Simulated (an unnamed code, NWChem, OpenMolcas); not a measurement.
Abstraction of Br: CBrCl2F + C2H3F2 → CCl2F + C2H3BrF2

Species: CBrCl2F (bromodichlorofluoromethane) `FC(Cl)(Cl)Br`, singlet; C2H3F2 `[CH2]C(F)F`, doublet; CCl2F (dichlorofluoromethyl radical) `F[C](Cl)Cl`, doublet; C2H3BrF2 (2-bromo-1,1-difluoroethane) `FC(F)CBr`, singlet. A radical takes Br: the energy is the difference in strength between two C–Br bonds in different surroundings.

Shapes, held fixed at every level: PBE0-D4/def2-TZVP. Flexible molecules stand in one conformer, not always the lowest. Programs: unnamed code, NWChem 7.3.0, OpenMolcas 26.06. A level may come from different programs for different species; with the same settings they agree closely. Electronic energies: no zero-point or thermal term.

```tsv
level	kind	ΔE (kJ/mol)	less CCSD(T)/def2-TZVPP
HF/def2-SVP	Hartree–Fock	-57.7	-7.0
PBE-D4/def2-TZVPP	GGA	-53.1	-2.4
r2SCAN-D4/def2-TZVPP	meta-GGA	-48.8	+1.9
B3LYP/6-31G* (spherical functions)	global hybrid	-62.3	-11.6
PBE0/def2-SVP	global hybrid	-56.7	-6.0
wB97X-V/def2-TZVPP	range-separated hybrid	-55.8	-5.1
CCSD/def2-TZVPP	coupled cluster or CI	-52.2	-1.5
CCSD(T)/def2-TZVPP	coupled cluster or CI	-50.7	0.0
```

The highest level, CCSD(T)/def2-TZVPP, gives ΔE = -50.7 kJ/mol; the levels span -62.3 to -48.8. The column of differences is taken from that level and isn't an error. No measured value is set beside it here. Open shells run unrestricted unless RO is named. Relativity is left out for Br unless named. Correlated rows may include outer-core shells of Br, which these sets cover unevenly.
